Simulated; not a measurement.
Isolated molecules relaxed with PBE0-D4/def2-TZVP; ΔE leaves out vibrations. CBS: MP2 limit from def2 TZ/QZ plus the TZ coupled-cluster correction, frozen cores. DFT in def2-TZVPP. Elements past krypton have def2 core potentials. For Sn outer-core shells are correlated without core-valence functions, which leaves a few kJ/mol of doubt a bond. One conformer a species, not always the lowest.

Reaction (redistribution): `C=C[O][SnH3]` + `[CH3][AlH][SiH2][AlH2]` → `[CH3][AlH][SiH2][SnH3]` + `C=C[O][AlH2]`

| level | ΔE (kJ/mol) |
| --- | --- |
| PBE0-D4 | -126.7 |
| MP2/def2-TZVPP | -138.8 |
| CCSD/def2-TZVPP | -134.9 |
| SCS-MP2/def2-QZVPP | -136.8 |

(1) What does CCSD(T)/CBS give? (Best estimate.)

Largest T1 diagnostic among the species: 0.015.

Results:

(1) The calculation gave: -130.8 kJ/mol. The listed levels differ from it by 4.1, -8.0, -4.1, -6.0 kJ/mol.

From PBE to PBE0 (25 % exact exchange), in def2-TZVPP and without D4, ΔE moves by −7.1 kJ/mol. In def2-TZVPP, CCSD(T) changes the Hartree–Fock value by +11.8 kJ/mol (the triples alone add +3.9 kJ/mol) and MP2 changes it by +3.9 kJ/mol.

CCSD(T)/CBS has its own doubt, a few kJ/mol and more with outer-core shells, so smaller differences from it don't rank the levels.

Wall times of runs on species here (9 to 13 atoms): PBE0-D4/def2-TZVPP single point (4 runs), 0.8 to 3.6 s each on 2 to 4 threads; PBE0-D4/def2-TZVP vibrational analysis, 2.1 min on 2 threads. They ran on various AMD EPYC and Arm Neoverse processors. The hosts were shared, so the times are rough. The program was a development build.
